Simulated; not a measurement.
C₃H₁₁NO₂Si, singlet: at the start structure of a reaction step.

in.yaml

```yaml
crystal:
  periodic: [false, false, false]
  atoms:
    - {symbol: Si, position_ang: [0.581524, -0.712402, 0.316423]}
    - {symbol: N, position_ang: [-0.342391, 0.285600, -0.718803]}
    - {symbol: C, position_ang: [-1.739915, 0.067886, -1.001225]}
    - {symbol: C, position_ang: [0.116636, 1.604052, -1.081985]}
    - {symbol: C, position_ang: [0.619943, -0.228265, 2.109786]}
    - {symbol: H, position_ang: [1.025433, 0.780386, 2.222477]}
    - {symbol: O, position_ang: [2.162157, -0.656141, -0.140630]}
    - {symbol: O, position_ang: [-0.095014, -2.203252, 0.127709]}
    - {symbol: H, position_ang: [-2.385929, 0.773736, -0.457449]}
    - {symbol: H, position_ang: [-1.943503, 0.199287, -2.072188]}
    - {symbol: H, position_ang: [-2.029176, -0.946371, -0.727686]}
    - {symbol: H, position_ang: [-0.014637, 1.782826, -2.157565]}
    - {symbol: H, position_ang: [-0.433112, 2.395036, -0.550429]}
    - {symbol: H, position_ang: [1.177986, 1.719345, -0.853339]}
    - {symbol: H, position_ang: [1.248554, -0.900408, 2.699851]}
    - {symbol: H, position_ang: [-0.386411, -0.235482, 2.535436]}
    - {symbol: H, position_ang: [2.336677, -0.877155, -1.057514]}
    - {symbol: H, position_ang: [0.101381, -2.848779, 0.807029]}
basis:
  gaussian: {orbitals: def2-TZVPP}
hamiltonian: {xc: pbe, dispersion: d4}
```

Run by:

```bash
dft run in.yaml --threads 2 --pin off --events-out ev --progress --plain --max-ram 20480MiB --backend cuda --devices 0, --max-vram 18GiB
```

Output of the program:

```
Functional definition: PBE
  name "PBE"
  cite "Perdew, Burke & Ernzerhof, Phys. Rev. Lett. 77, 3865 (1996) doi:10.1103/PhysRevLett.77.3865"
  parent pbe
  parameter kappa = 0.804
  parameter beta = 0.06672455060314922
  exchange = pbe_x(kappa = kappa, mu = beta*pi^2/3)
  correlation = pbe_c(beta = beta)
1934 factors; their error is unknown
mean field evaluation 1: about -16716.0796 eV, gradient 1.2e2 eV
mean field evaluation 2: about -16642.5936 eV, gradient 2.1e2 eV
mean field evaluation 4: about -16744.3914 eV, gradient 1.9e1 eV
mean field evaluation 8: about -16745.1325 eV, gradient 1.7e-1 eV
mean field evaluation 16: about -16745.0853 eV, gradient 1.8e-3 eV
mean field -16745.08534280 eV, -615.3705361216 hartree, gradient 6.6e-5 eV, S^2 0.000000; 0 other end points of the search recorded, 0 dependent functions left out
reference -16745.08539682 eV, -615.3705381067 hartree; 33, 33 occupied and 349, 349 virtual orbitals, 1934 factors
Total energy: -16745.51962312 eV, -615.3864956286 hartree
```

The run took 2.1 s on 2 CPU threads of an AMD EPYC 7R13 and a share of one NVIDIA H100 (shared host), with 0.88 GiB of host memory at its peak.
